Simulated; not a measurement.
Results of a calculation; reference values are marked as such.
Problem. Excited configurations of U2+: one electron is placed in a higher orbital outside [Rn] 5f3. The ground configuration is [Rn] 5f4. Level of theory: scalar-relativistic Kohn-Sham, BLYP, spin-polarised, spherical densities, finite nucleus; open shells are filled with parallel spins first (spin-orbit coupling, left out, can overturn this in heavy ions); Fermi nuclear charge, rms radius 5.8571 fm (a radial shooting solver on a logarithmic mesh with Libxc functionals). Excitation = E - E(ground); binding = E(ion) - E, where the ion is the core of charge +3; n* = 3/sqrt(2 binding) in atomic units, and the quantum defect is n - n*.

| outer orbital | excitation (eV) | binding (eV) | n* | quantum defect | eigenvalue (eV) | <r> (bohr) |
|---|---|---|---|---|---|---|
| 6d | 1.461 | 18.476 | 2.574 | 3.426 | -14.549 | 2.736 |
| 6f | 12.161 | 7.776 | 3.968 | 2.032 | -6.156 | 5.885 |
| 7s | 0.841 | 19.096 | 2.532 | 4.468 | -16.072 | 3.449 |
| 7p | 5.940 | 13.998 | 2.958 | 4.042 | -11.691 | 4.309 |
| 7d | 10.945 | 8.993 | 3.690 | 3.310 | -7.548 | 6.137 |

Estimate the row for 7f.

Solution. excitation (eV) 14.677; binding (eV) 5.261; n* 4.824; quantum defect 2.176; eigenvalue (eV) -4.330; <r> (bohr) 10.01. The Delta-SCF ionisation energy is 19.938 eV (NIST Atomic Spectra Database: 19.8 eV, measured). Self-interaction in the functional shifts the binding energies and quantum defects, so they are the method's values and not measured ones. Open shells are spherical and high-spin; term and fine-structure splittings are not resolved. Spin-orbit splitting is averaged out at the scalar-relativistic level.

Timing: 8 timed runs behind this took 0.36 to 0.61 s of wall time each (median 0.37 s), on one thread (processor not recorded).
